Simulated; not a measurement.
Ce V, 54 electrons, occupied as [Xe] (the NIST ground configuration). All-electron calculation, scalar-relativistic Kohn-Sham, SCAN, spin-polarised, spherical densities, finite nucleus; meta-GGA in the generalised Kohn-Sham scheme; Fermi nuclear charge, rms radius 4.8771 fm. Program: a radial shooting solver on a logarithmic mesh with Libxc functionals.

Normalised radial functions P(r) = r R(r), r in bohr:

r	4d	5s	5p
0.003453	0.0002	0.0941	0.0064
0.004532	0.0004	0.1119	0.0102
0.005996	0.0008	0.1304	0.0164
0.007871	0.0016	0.1457	0.0257
0.01041	0.0034	0.1545	0.0403
0.01367	0.0071	0.1501	0.0611
0.01809	0.0149	0.1244	0.0910
0.02374	0.0298	0.0719	0.1283
0.03141	0.0589	-0.0133	0.1721
0.04123	0.1098	-0.1165	0.2097
0.05455	0.1976	-0.2136	0.2235
0.0716	0.3257	-0.2482	0.1859
0.09474	0.4958	-0.1673	0.0718
0.1244	0.6594	0.0346	-0.1038
0.1645	0.7334	0.2758	-0.2776
0.216	0.5956	0.3606	-0.3171
0.2858	0.1607	0.1409	-0.1248
0.3751	-0.4740	-0.2793	0.2262
0.4963	-1.0727	-0.5413	0.4832
0.6514	-1.2994	-0.3012	0.3562
0.8619	-1.0807	0.3482	-0.1593
1.131	-0.6506	0.8854	-0.7016
1.497	-0.2699	0.9551	-0.9250
1.965	-0.0778	0.6338	-0.7406
2.6	-0.0131	0.2573	-0.3766
3.412	-0.0012	0.0618	-0.1202
4.515	0.0000	0.0070	-0.0203

4d: eigenvalue -155.97 eV, 1 radial node at r = 0.308 bohr, <r> = 0.738 bohr, 90 % of the charge inside 1.11 bohr. 5s: eigenvalue -79.990 eV, 4 radial nodes at r = 0.0302, 0.120, 0.315, 0.750 bohr, <r> = 1.47 bohr, 90 % of the charge inside 2.09 bohr. 5p: eigenvalue -60.632 eV, 3 radial nodes at r = 0.107, 0.317, 0.801 bohr, <r> = 1.64 bohr, 90 % of the charge inside 2.35 bohr.

Empty levels of this run are not shown, since the potential may be unsettled where no density lies.

Time and hardware: the calculation behind this took 0.32 s of wall time on one thread (processor not recorded).
